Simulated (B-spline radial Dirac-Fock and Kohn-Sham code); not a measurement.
Core and valence levels of Lr⁸⁸⁺

System: Lr⁸⁸⁺ in the configuration [Ne] 3s2 3p3; nuclear rms radius 5.9465 fm (A = 266).

These are calculated numbers from a radial B-spline solver; the model is multi-electron Dirac-Fock with separately optimised hole states, Breit and Lamb-shift corrections added in first order. Electron correlation is not included. Energies are counted from the vacuum level. Subshells whose hole state is unreliable or did not converge are left out.

All terms are in eV, carry their sign (relaxation lowers the binding energy) and add up to the binding energy; ⟨r⟩ is the mean radius of the orbital in the initial state.

```tsv
subshell	−ε (Koopmans)	relaxation	Gaunt	retardation	QED	binding energy	⟨r⟩ (bohr)
1s	163258.3	-41.39	-777.12	71.67	-387.15	162124.3	0.011
2s	39003.0	-7.68	-98.65	7.58	-71.06	38833.2	0.047
2p3/2	31139.0	-7.08	-91.10	23.08	-11.07	31052.8	0.048
3s	15519.3	-0.82	-25.89	2.84	-18.84	15476.6	0.116
3p	13939.8	-0.81	-29.46	6.02	-3.90	13911.7	0.125
```

For the deepest level, K (1s), the Breit terms make up -0.435 % of the binding energy, QED -0.239 % and orbital relaxation -0.026 %.

Going to the tabulated ground configuration of the next ion removes an electron from M2,3 (3p), computed at 13911.7 eV. NIST lists 13300 ± 300 eV as the ionisation energy of this species (theoretical), -611.68 eV from the computed value. Where a p, d or f shell is open in either ion the computed value averages over both j values and all terms, while the table refers to the lowest levels; that difference holds spin-orbit splitting (largest in heavy or highly charged ions), term energies where several electrons share open shells, and correlation, and it can reach 10 % or more.
